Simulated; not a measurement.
Species: the uranium ion U85+. Configuration: [He] 2s2 2p3. All-electron calculation, scalar-relativistic Kohn-Sham, exchange-only LDA, spin-polarised, spherical densities, point nucleus; open shells are filled with parallel spins first (spin-orbit coupling, left out, can overturn this in heavy ions). Program: a radial shooting solver on a logarithmic mesh with Libxc functionals.

Normalised radial functions P(r) = r R(r), r in bohr:

```
   r/bohr * 1s up, o 1s down, + 2s up (the largest magnitude, 7.5, reaches the edge; | marks zero, & curves that meet)
 0.001046                             |   +      &
 0.001384                             |    +        &
 0.001831                             |     +         &
 0.002422                             |      +           &
 0.003205                             |       +            &
  0.00424                             |        +              &
  0.00561                             |        +                &
 0.007423                             |       +                  &
 0.009822                             |      +                   &
    0.013                             |   +                    &
  0.01706                             +                    &
  0.02257                       +     |              &
  0.02986                  +          |         &
  0.03951              +              |    &
  0.05228             +               | &
  0.06917                +            |&
  0.09153                     +       &
   0.1211                          +  &
   0.1602                            +&
```

1s up: eigenvalue -126432 eV, 0 radial nodes, <r> = 0.0136 bohr, 90 % of the charge inside 0.0252 bohr. 1s down: eigenvalue -126353 eV, 0 radial nodes, <r> = 0.0136 bohr, 90 % of the charge inside 0.0252 bohr. 2s up: eigenvalue -31069 eV, 1 radial node at r = 0.0166 bohr, <r> = 0.0559 bohr, 90 % of the charge inside 0.0870 bohr.

Time and hardware: the run behind this took 0.1 s of wall time on one thread (processor not recorded).
